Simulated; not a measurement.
Reactions of C2H6AlNO (`C[O][Al]1[CH2][NH]1`).

Isolated molecules relaxed with PBE0-D4/def2-TZVP; ΔE leaves out vibrations. CCSD(T)/CBS is the MP2 limit (def2-TZVPP, def2-QZVPP) plus CCSD(T) − MP2 in def2-TZVPP, frozen cores. This one scheme is used for every species, atoms too. Functionals use def2-TZVPP. No spin–orbit coupling; open shells (•) take unrestricted orbitals. Spin–orbit coupling would lower the free atoms: a little for Al, C, O. Bonds to Se are less sure, by a few kJ/mol each and by 10 to 20 or more in all where they break to atoms, as the def2 sets lack core-valence functions. Scalar relativity is left out up to krypton. Each species was taken in one conformer, which may not be the lowest.

```csv
reaction,PBE0-D4 (kJ/mol),CCSD/CBS(def2) (kJ/mol),PBE-D4 (kJ/mol)
`C[O][Al]1[CH2][NH]1` + HCl → `[Cl][Al]1[CH2][NH]1` + CH₃OH,-39,-34,-38
`C[O][Al]1[CH2][NH]1` → Al• + 2 C• + 6 H• + N• + O•,4041,3977,4135
`C[O][Al]1[CH2][NH]1` + `O[SiH](S)S` → `CS[SiH](O)S` + `[OH][Al]1[CH2][NH]1`,-50,-50,-51
`C[O][Al]1[CH2][NH]1` + H₂O → `[OH][Al]1[CH2][NH]1` + CH₃OH,-3,-2,-4
`C[O][Al]1[CH2][NH]1` → `[CH2]` (triplet) + `[OH][Al]1[CH2][NH]1`,374,363,383
`C[O][Al]1[CH2][NH]1` → `[CH2]1[NH][AlH]1` + `C=O`,229,227,213
`C[O][Al]1[CH2][NH]1` + `ClB1C[SiH2]1` → `[Cl][Al]1[CH2][NH]1` + `COB1C[SiH2]1`,-85,-83,-83
`C[O][Al]1[CH2][NH]1` + `CB(O)[SeH]` → `COB(C)[SeH]` + `[OH][Al]1[CH2][NH]1`,-12,-15,-14
`C[O][Al]1[CH2][NH]1` + BH₃ → `[BH2][Al]1[CH2][NH]1` + CH₃OH,118,137,107
`C[O][Al]1[CH2][NH]1` → `[CH3][AlH][C](=N)O`,11,22,2
```

Problem. Give the CCSD(T)/CBS values in the same order. (Estimate.)

Solution. The calculation gave: -34, 4044, -53, -2, 373, 225, -82, -17, 134, 18 kJ/mol.

Largest T1 diagnostic: 0.018, for Al•.

Wall times of runs on species here (2 to 12 atoms): PBE-D4/def2-TZVPP single point (18 runs), 0.25 to 3.5 s each on 2 to 4 threads; CCSD(T)/def2-QZVPP single point (6 runs), 0.95 to 87 s each on 2 threads; PBE0-D4/def2-TZVP relaxation (18 runs), 0.65 to 74 s each on 2 to 4 threads; CCSD(T)/def2-TZVPP single point (18 runs), 0.25 s to 4.9 min each on 2 to 4 threads. They ran on various AMD EPYC, Arm Neoverse and Intel Xeon processors (where recorded). Some hosts were shared, and the program was a development build.
